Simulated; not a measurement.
Gas-phase reaction R1 + R2 → P1, each structure at its B3LYP-D3(BJ)/def2-TZVP stationary point, reached from a drawn start (curvature not checked).
R1, H2O3S (SMILES O=S(O)O) (charge 0, multiplicity 1):
```xyz
6

O      1.146    -0.348     0.752
S     -0.263     0.468     0.653
O     -0.079     1.446    -0.412
O     -1.239    -0.683     0.032
H      1.628    -0.244    -0.087
H     -1.194    -0.640    -0.939
```
P1, H4O4S (SMILES O.O=S(O)O) (charge 0, multiplicity 1, Z-matrix in Å and degrees):
```
O
S 1 1.4702
O 2 1.6042 1 106.72
H 3 0.9954 2 109.88 1 -28.29
O 2 1.6313 1 105.35 3 -107.28
H 5 0.9732 2 109.61 1 31.83
O 4 1.7579 3 156.65 2 8.62
H 7 0.9625 4 125.57 3 129.88
H 7 0.9748 8 107.64 4 103.24
```
R2, H2O (SMILES O) (charge 0, multiplicity 1):
```xyz
3

O      0.000     0.000     0.390
H      0.000     0.765    -0.195
H      0.000    -0.765    -0.195
```

P less R. No zero-point or thermal terms. One arrangement of each flexible species, with no search for the lowest. No counterpoise correction.

Correlated levels freeze the cores.

Codes used: unnamed code (Gaussian orbitals). All values are computed, each at the level named.

Total energies in hartree:

```
structure  PBE/def2-TZVPPD  PBE0/def2-TZVPPD  CCSD(T)/aug-cc-pV(T+d)Z
---------  ---------------  ----------------  -----------------------
R1             -624.786926       -624.801201              -624.344866
P1             -701.187271       -701.201742              -700.706015
R2              -76.383563        -76.383289               -76.342293
```

**Question.** Work out the reaction energy at each level in kcal/mol (1 hartree = 627.50947 kcal/mol), and say how far PBE/def2-TZVPPD lies from CCSD(T)/aug-cc-pV(T+d)Z.

**Answer.** 
- PBE/def2-TZVPPD: (-701.187271) − (-624.786926) − (-76.383563) = -0.016782 hartree = -10.53 kcal/mol
- PBE0/def2-TZVPPD: (-701.201742) − (-624.801201) − (-76.383289) = -0.017252 hartree = -10.83 kcal/mol
- CCSD(T)/aug-cc-pV(T+d)Z: (-700.706015) − (-624.344866) − (-76.342293) = -0.018856 hartree = -11.83 kcal/mol
PBE/def2-TZVPPD less CCSD(T)/aug-cc-pV(T+d)Z: 1.30 kcal/mol. CCSD(T)/aug-cc-pV(T+d)Z is the level counted from, the highest shown, and no exact or measured value.

The program is a code for electronic structure.
